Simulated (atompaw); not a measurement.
## LDA (PW92) PAW (atompaw) dataset for La, scalar-relativistic all-electron reference.

The input file (atompaw 4.2.0.5):

```
La 57
LDA-PW scalarrelativistic loggrid 2001 logderivrange -5 5 251
6 6 5 4 0 0
6 1 0
5 2 1
4 3 0
0 0 0
c
c
c
c
v
v
c
c
c
v
v
c
c
v
v
3
3.00 2.90 2.85 2.00
n
n
y
0.45
n
y
3.55
n
bloechl besselshape
4 0 troulliermartins
PWSCFOUT
UPFDX 0.0125d0 UPFXMIN -7.d0 UPFZMESH 57.d0
END
```

Command:

```bash
atompaw < La.input > La.log
```

Resulting log (summary file):

```
Completed calculations for La (AE)

 Exchange-correlation type: LDA, Perdew-Wang correlation

 Radial integration grid is logarithmic
 r0 =   1.1779470E-04 h =   6.7142977E-03   n =      2001 rmax =   8.0000000E+01

 Scalar relativistic calculation

 AEatom converged in  35 iterations
   nz     =  57.00
   delta  =       9.995857701395E-16

 All Electron Orbital energies:
  n  l      occupancy      energy
  1  0      2.0000000E+00 -2.8452929E+03
  2  0      2.0000000E+00 -4.5302242E+02
  3  0      2.0000000E+00 -9.6862705E+01
  4  0      2.0000000E+00 -1.9534517E+01
  5  0      2.0000000E+00 -2.8717050E+00
  6  0      2.0000000E+00 -2.8025772E-01
  2  1      6.0000000E+00 -4.0623089E+02
  3  1      6.0000000E+00 -8.1919661E+01
  4  1      6.0000000E+00 -1.4670705E+01
  5  1      6.0000000E+00 -1.6521347E+00
  6  1      0.0000000E+00 -1.0378949E-01
  3  2      1.0000000E+01 -6.0392640E+01
  4  2      1.0000000E+01 -7.6313561E+00
  5  2      1.0000000E+00 -2.3549807E-01
  4  3      0.0000000E+00 -3.3705342E-01

 Total energy
   Total                    :   -16973.74492153234678

 ---
 Completed calculations for La (SC)

 Exchange-correlation type: LDA, Perdew-Wang correlation

 Radial integration grid is logarithmic
 r0 =   1.1779470E-04 h =   6.7142977E-03   n =      2001 rmax =   8.0000000E+01

 Scalar relativistic calculation

 SCatom converged in   4 iterations
   nz     =  57.00
   delta  =       8.423602599424E-16

 Valence Electron Orbital energies:
  n  l      occupancy      energy
   5  0      2.0000000E+00 -2.8717050E+00
   6  0      2.0000000E+00 -2.8025772E-01
   5  1      6.0000000E+00 -1.6521347E+00
   6  1      0.0000000E+00 -1.0378949E-01
   5  2      1.0000000E+00 -2.3549807E-01
   4  3      0.0000000E+00 -3.3705342E-01

 Total energy
   Total                    :   -16973.74492152145467
   Valence                  :     -444.93377544570006

 PAW parameters:
       lmax =            3
         rc =    3.0002549468383508
        irc =         1512
   rc_shape =    2.9011999821506667
    rc_vloc =    2.8624997857512158
    rc_core =    2.0053526433464675
   Vloc: Norm-conserving Troullier-Martins with l= 4;e=   0.0000E+00
   Projector type: Bloechl + Gram-Schmidt ortho.
   Bessel compensation charge shape zeroed at   2.9012E+00

 Number of basis functions     8
 No.   n  nodes  l      Energy         Cp coeff         Occ
  1    5    4    0   -0.2871705E+01 -0.3308037E+01  0.2000000E+01
  2    6    5    0   -0.2802577E+00 -0.5310718E+01  0.2000000E+01
  3    5    3    1   -0.1652135E+01 -0.2286914E+01  0.6000000E+01
  4    6    4    1   -0.1037895E+00 -0.3146671E+01  0.0000000E+00
  5    5    2    2   -0.2354981E+00 -0.2122968E+01  0.1000000E+01
  6  999    3    2    0.4500000E+00  0.1298697E+02  0.0000000E+00
  7    4    0    3   -0.3370534E+00  0.7537573E+01  0.0000000E+00
  8  999    1    3    0.3550000E+01 -0.4462412E+01  0.0000000E+00

 Eigenvalues of overlap operator (in the basis of projectors):
    1        9.48603052E-03
    2        2.00470500E-01
    3        2.60101838E-01
    4        6.43026316E-01
    5        9.47918828E-01
    6        3.07029131E+00
    7        8.40823233E+00
    8        3.74163391E+02

 Orbital leakage outside PAW augmentation regions
   orb  is_core?  %out_of_sphere
   1 0    T           0.00
   2 0    T           0.00
   3 0    T           0.00
   4 0    T           0.00
   5 0    F           1.15
   6 0    F          84.07
   2 1    T           0.00
   3 1    T          -0.00
   4 1    T           0.00
   5 1    F           4.62
   6 1    F          94.97
   3 2    T          -0.00
   4 2    T           0.00
   5 2    F          41.76
   4 3    F           2.35

 Summary of PAW energies
   Total valence energy     :   -444.93377315315587
   Smooth energy            :      5.29641341728547
   One center               :   -450.23018657044133
   Smooth kinetic           :     22.58409316539670
   Vloc energy              :     -9.48712895763971
   Smooth exch-corr         :    -14.03636796467937
   One-center xc            :   -379.24476905313674
```

The run took about 16 s on one core of a shared server CPU.
